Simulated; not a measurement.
The numbers below are computed, except where a source is named.
Species: Lr+. Configuration: [Rn] 5f14 7s2.

Level of theory: scalar-relativistic Kohn-Sham, OLYP, spin-polarised, spherical densities, finite nucleus; Fermi nuclear charge, rms radius 5.95 fm (estimated from 0.836 A^(1/3) + 0.57 fm) (a radial shooting solver on a logarithmic mesh with Libxc functionals).

Energy parts (eV):
| part | energy |
|---|---|
| total | -1020517.16 |
| kinetic | 1268447.66 |
| electron-nucleus | -2645627.97 |
| Hartree | 372817.99 |
| exchange-correlation | -16154.83 |

Orbitals (lengths in bohr, moments of r in powers of bohr; <r^-3> diverges for s and p1/2; r(max) is where P^2 peaks):
orbital,occ.,eigenvalue (eV),<1/r>,<r^-3>,<r^2>,r(max)
1s,2,-153737.8,153.0,-,0.0001869,0.006493
2s,2,-30100.54,36.14,-,0.002748,0.04016
2p,6,-23848.82,27.99,78100,0.002640,0.03566
3s,2,-7872.014,13.14,-,0.01768,0.1147
3p,6,-6179.095,10.90,19830,0.01999,0.1206
3d,10,-4961.925,9.955,1958,0.01684,0.09917
4s,2,-2137.896,5.764,-,0.07971,0.2543
4p,6,-1587.477,4.890,5532,0.09652,0.2777
4d,10,-1123.438,4.405,508.6,0.1041,0.2800
4f,14,-663.0713,4.064,118.3,0.09701,0.2382
5s,2,-506.3066,2.688,-,0.3199,0.5139
5p,6,-327.9296,2.262,1468,0.4177,0.5784
5d,10,-166.5793,1.905,114.2,0.5586,0.6424
6s,2,-78.9994,1.139,-,1.531,1.070
6p,6,-37.9071,0.8653,220.7,2.519,1.313
5f,14,-20.1033,1.352,14.86,1.178,0.7615
7s,2,-11.0445,0.3900,-,11.62,2.775

The highest occupied level is 7s at -11.044 eV. Summed over all electrons, <r^2> = 70.12 bohr^2, which gives a Langevin (diamagnetic) susceptibility term of -55.5 x 10^-6 cm^3/mol. For comparison, the ionisation energy in NIST's Atomic Spectra Database is 14.54 eV (theoretical). In exact Kohn-Sham theory the highest level is minus the ionisation energy, but local and semilocal functionals leave it too shallow, through self-interaction and a potential that decays too fast; potentials with the right tail come closer.

Beside tabulated values, note that scalar-relativistic runs lack spin-orbit coupling.

Run time: the calculation behind this took 0.28 s on one thread (processor not recorded).
